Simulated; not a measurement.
`F[SiH2]C1C=NC1` + `OC(O)F` → `OC(F)O[SiH2]F` + `C1=NCC1`  (ligand exchange at the Si–C bond)

Isolated molecules relaxed with PBE0-D4/def2-TZVP; ΔE leaves out vibrations. CCSD(T)/CBS is the MP2 limit (def2-TZVPP, def2-QZVPP) plus CCSD(T) − MP2 in def2-TZVPP, frozen cores. Functionals use def2-TZVPP. B3LYP here is the variant with VWN-RPA as its local correlation; programs differ in this. One conformer a species, not always the lowest.

| level | ΔE (kJ/mol) | difference from CCSD(T)/CBS |
| --- | --- | --- |
| PBE-D4 | -94.2 | 12.1 |
| PBE0-D4 | -98.1 | 8.2 |
| B3LYP-D4 | -108.9 | -2.6 |
| ωB97M-V | -106.8 | -0.5 |
| B2PLYP | -111.6 | -5.3 |
| B3LYP | -112.5 | -6.2 |
| MP2/def2-TZVPP | -105.6 | 0.7 |
| CCSD/def2-TZVPP | -109.7 | -3.4 |
| CCSD(T)/def2-TZVPP | -106.8 | -0.5 |
| CCSD/CBS(def2) | -109.2 | -2.9 |
| CCSD(T)/CBS | -106.3 | 0 |

Largest T1 diagnostic among the species: 0.012.

In def2-TZVPP, CCSD(T) changes the Hartree–Fock value by +20.0 kJ/mol (the triples alone add +3.0 kJ/mol) and MP2 changes it by +21.1 kJ/mol. From PBE to PBE0 (25 % exact exchange), in def2-TZVPP and without D4, ΔE moves by −3.7 kJ/mol.

CCSD(T)/CBS has its own doubt, a few kJ/mol and more with outer-core shells, so smaller differences from it don't rank the levels.

Wall times of runs on species here (7 to 12 atoms): PBE-D4/def2-TZVPP single point (4 runs), 1.8 to 3.4 s each; CCSD(T)/def2-TZVPP single point (4 runs), 42 s to 6 min each. They ran on 2 to 4 threads of various Arm Neoverse and Intel Xeon processors. The hosts were shared with other jobs. The program was a development build.
